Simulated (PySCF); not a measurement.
`InChI=1S/C3H5ClOSi/c4-3(5)1-2-6/h1-2H,6H3/b2-1+`

Geometry:
| atom | x (Å) | y (Å) | z (Å) |
| --- | --- | --- | --- |
| O1 | 3.210 | -0.430 | -0.312 |
| C2 | 2.739 | 0.474 | 0.295 |
| Cl3 | 3.777 | 1.700 | 1.072 |
| C4 | 1.299 | 0.748 | 0.516 |
| C5 | 0.370 | -0.061 | -0.016 |
| Si6 | -1.477 | 0.185 | 0.199 |
| H7 | 1.053 | 1.624 | 1.121 |
| H8 | 0.742 | -0.909 | -0.607 |
| H9 | -2.067 | -1.019 | 0.858 |
| H10 | -2.119 | 0.358 | -1.138 |
| H11 | -1.709 | 1.395 | 1.040 |

Method used: GIAO CAM-B3LYP/pcSseg-1 magnetisability, rotational g tensor and spin-rotation constants, non-relativistic, gas phase (PySCF). Geometry: PBE0-D3(BJ)/def2-SVP.

Q: Give the nuclear spin-rotation constants along the inertial axes (H = +C I·J) beside the isotropic shieldings.

A: Rotational constants 6.4762, 0.8714, 0.7750 GHz. A star marks the isotopologue with that one atom substituted, in its own axes.
| atom | isotope | Caa (kHz) | Cbb (kHz) | Ccc (kHz) | mean (kHz) | σ (ppm) |
| --- | --- | --- | --- | --- | --- | --- |
| Cl3 | 35Cl | 1.774 | 0.414 | 0.371 | 0.853 | 457.6 |
| H7 | 1H | -0.611 | 0.090 | -0.094 | -0.205 | 24.8 |
| H8 | 1H | -0.539 | 0.095 | -0.093 | -0.179 | 23.8 |
| H9 | 1H | -0.346 | -0.071 | -0.004 | -0.141 | 27.1 |
| H10 | 1H | -0.351 | -0.074 | -0.002 | -0.142 | 27.1 |
| H11 | 1H | -0.572 | 0.035 | -0.075 | -0.204 | 27.3 |
| O1 | 17O* | -3.929 | -0.736 | -0.069 | -1.578 | -235.6 |
| C2 | 13C* | 3.456 | 0.280 | 0.233 | 1.323 | 7.0 |
| C4 | 13C* | 2.433 | 0.416 | 0.166 | 1.005 | 28.6 |
| C5 | 13C* | 2.950 | 0.460 | 0.079 | 1.163 | 24.4 |
| Si6 | 29Si* | -3.433 | -0.468 | -0.457 | -1.453 | 412.7 |

For the geometry as given, no vibrational averaging.

Q: How do the rotational constants and the g tensor change when H7, H8, H9, H10, H11 are replaced by deuterium?

A: Constants 5.7126, 0.8127, 0.7236 GHz; g -0.0879, -0.0164, -0.0085, against -0.0996, -0.0174, -0.0089 before.

The PySCF run behind this (11 atoms in its input) took 20 s on one thread of Arm Neoverse V1, with a peak memory of 0.76 GiB. The host was shared with other jobs.
